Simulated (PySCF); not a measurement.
Predicted microwave data (PBE0-D3(BJ)/def2-SVP geometry optimisation, gas phase in PySCF) for one isomer of C8H11P:

```
Rotational constants : A = 2859, B = 727.5, C = 606.5 MHz
Dipole components    : |μa| = 0.16 D, |μb| = 1.74 D, |μc| = 0.18 D
Inertial defect      : -38.28 u·Å²
κ                    : -0.89
```

Question: Which candidate fits, each taken in the one conformer that was computed?
A. `[CH3:1][PH:2][c:3]1[cH:4][cH:5][c:6]([CH3:7])[cH:8][cH:9]1` with C1–P2–C3–C4 79°
B. `[CH3:1][P:2]([CH3:3])[c:4]1[cH:5][cH:6][cH:7][cH:8][cH:9]1` with C1–P2–C4–C5 -76°
C. `CC1=CP=CC(C)=C1C`
D. `Cc1ccpc(C)c1C`
E. `[CH3:1][CH:2]=[C:3]=[P:4][C:5]1=[CH:6][CH2:7][CH2:8][CH2:9]1` with C3–P4–C5–C6 177°, C5–C6–C7–C8 -14°, C6–C7–C8–C9 21°, C7–C8–C9–C5 -21°, P4–C5–C9–C8 -169°
F. `[CH2:1]=[CH:2][P:3]1[CH:4]=[CH:5][CH:6]([CH3:7])[CH:8]=[CH:9]1` with C1–C2–P3–C4 129°, C2–P3–C4–C5 120°, C4–C5–C6–C7 110°, C5–C6–C8–C9 16°, C2–P3–C9–C8 -120°

Answer: E. It is CC=C=PC1=CCCC1, an asymmetric top, point group C1. The candidates at the same level (rigid rotor, commonest isotopes):

```csv
SMILES,A (MHz),B (MHz),C (MHz),μa (D),μb (D),μc (D),Δ (u·Å²),point group,rotor
CP(C)c1ccccc1,2857,921.9,769.9,0.07,0.49,1.12,-68.62,C1,asymmetric top
C=CP1C=CC(C)C=C1,3500,841.4,756.7,0.59,0.00,1.13,-77.20,Cs,near-prolate asymmetric top
CC=C=PC1=CCCC1,2859,727.5,606.5,0.16,1.74,0.18,-38.28,C1,asymmetric top
CPc1ccc(C)cc1,3785,716.4,665.0,1.19,0.74,0.91,-79.06,C1,near-prolate asymmetric top
Cc1ccpc(C)c1C,1868,1420,819.0,2.24,0.90,0.04,-9.49,–,asymmetric top
Cc1cpcc(C)c1C,1691,1471,798.3,2.70,0.06,0.01,-9.46,near Cs,asymmetric top
```

`CPc1ccc(C)cc1` has A 32 % too high; `C=CP1C=CC(C)C=C1` has C 25 % too high; `Cc1ccpc(C)c1C` has B 95 % too high; `Cc1cpcc(C)c1C` has B 102 % too high; `CP(C)c1ccccc1` has C 27 % too high. No structure here is proved a minimum.

Cost: 6 timed runs behind this (PBE0-D3(BJ)/def2-SVP geometry optimisation; inputs of 20 atoms) took 74 s to 5.5 min of wall time each (median 3.8 min), on one thread of various Arm Neoverse and Intel Xeon processors (where recorded). Some hosts were shared with other jobs, which can slow a run.
